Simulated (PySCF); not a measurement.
C5H5In (SMILES [In+].c1cc[cH-]c1), singlet, geometry from GFN2-xTB (such geometries of metal compounds can be far from the true shape) (all electrons, no relativity); R2SCAN/STO-3G (PySCF).

PySCF was given this input:
```python
from pyscf import gto, scf, dft

mol = gto.M(
    atom='''
In    0.67888364    0.06652861   -0.69612071
C    -0.46143151   -1.12339563    1.33101063
C    -1.46846475   -0.97907176    0.36270627
C    -1.74447993    0.39106146    0.22447001
C    -0.90803345    1.09352650    1.10733967
C    -0.11506591    0.15754054    1.79121939
H    -0.10797184   -2.05865723    1.74028790
H    -2.02090592   -1.78450338   -0.09907782
H    -2.54521715    0.81816594   -0.36166782
H    -0.95632523    2.15255020    1.31540836
H     0.54997521    0.37457570    2.61448844
''',
    basis='sto-3g',
    verbose=4,
)

mf = dft.RKS(mol)
mf.xc = 'r2scan'
mf.kernel()
```

The log (banner, timings and long lists left out):

```
PySCF version 2.14.0

[INPUT] verbose = 4
[INPUT] num. atoms = 11
[INPUT] num. electrons = 84
[INPUT] charge = 0
[INPUT] spin (= nelec alpha-beta = 2S) = 0
[INPUT] symmetry False subgroup None
[INPUT] Mole.unit = angstrom
[INPUT] Symbol           X                Y                Z      unit          X                Y                Z       unit  Magmom
[...]
nuclear repulsion = 486.653971343164
number of shells = 31
number of NR pGTOs = 171
number of NR cGTOs = 57
basis = sto-3g
ecp = {}

******** <class 'pyscf.dft.rks.RKS'> ********
method = RKS
initial guess = minao
damping factor = 0
level_shift factor = 0
DIIS = <class 'pyscf.scf.diis.CDIIS'>
diis_start_cycle = 1
diis_space = 8
diis_damp = 0
SCF conv_tol = 1e-09
SCF conv_tol_grad = None
SCF max_cycles = 50
direct_scf = True
direct_scf_tol = 1e-13
XC library pyscf.dft.libxc version 7.1.2
    S. Lehtola, C. Steigemann, M. J. T. Oliveira, and M. A. L. Marques,  SoftwareX 7, 1–5 (2018)
XC functionals = r2scan
    J. W. Furness, A. D. Kaplan, J. Ning, J. P. Perdew, and J. Sun,  J. Phys. Chem. Lett. 11, 8208–8215 (2020)
    J. W. Furness, A. D. Kaplan, J. Ning, J. P. Perdew, and J. Sun,  J. Phys. Chem. Lett. 11, 9248–9248 (2020)
    J. W. Furness, A. D. Kaplan, J. Ning, J. P. Perdew, and J. Sun,  J. Phys. Chem. Lett. 11, 8208–8215 (2020)
    J. W. Furness, A. D. Kaplan, J. Ning, J. P. Perdew, and J. Sun,  J. Phys. Chem. Lett. 11, 9248–9248 (2020)
radial grids:
    Treutler-Ahlrichs [JCP 102, 346 (1995); DOI:10.1063/1.469408] (M4) radial grids

becke partition: Becke, JCP 88, 2547 (1988); DOI:10.1063/1.454033
pruning grids: <function nwchem_prune>
grids dens level: 3
symmetrized grids: False
atomic radii adjust function: <function treutler_atomic_radii_adjust>
small_rho_cutoff = 0
Set gradient conv threshold to 3.16228e-05
Initial guess from minao.
tot grids = 141504
init E= -5862.16456162738
[...]
cycle= 1 E= -5875.89254846121  delta_E= -13.7  |g|= 0.585  |ddm|= 4.68
[...]
cycle= 2 E= -5867.8332437851  delta_E= 8.06  |g|= 2.73  |ddm|= 5.75
[...]
cycle= 3 E= -5876.08236771181  delta_E= -8.25  |g|= 0.151  |ddm|= 5.45
[...]
cycle= 4 E= -5876.08611870787  delta_E= -0.00375  |g|= 0.0823  |ddm|= 0.322
[...]
cycle= 5 E= -5876.09051774924  delta_E= -0.0044  |g|= 0.0112  |ddm|= 0.183
[...]
cycle= 6 E= -5876.09057717465  delta_E= -5.94e-05  |g|= 0.00496  |ddm|= 0.0247
[...]
cycle= 7 E= -5876.09059098301  delta_E= -1.38e-05  |g|= 0.00035  |ddm|= 0.0106
[...]
cycle= 8 E= -5876.09059104275  delta_E= -5.97e-08  |g|= 0.000101  |ddm|= 0.000912
[...]
cycle= 9 E= -5876.09059104635  delta_E= -3.6e-09  |g|= 3.13e-05  |ddm|= 0.000196
[...]
cycle= 10 E= -5876.0905910468  delta_E= -4.49e-10  |g|= 6.88e-06  |ddm|= 6.43e-05
[...]
Extra cycle  E= -5876.0905910468  delta_E=    0  |g|= 8.81e-06  |ddm|= 3.17e-05
converged SCF energy = -5876.0905910468
```
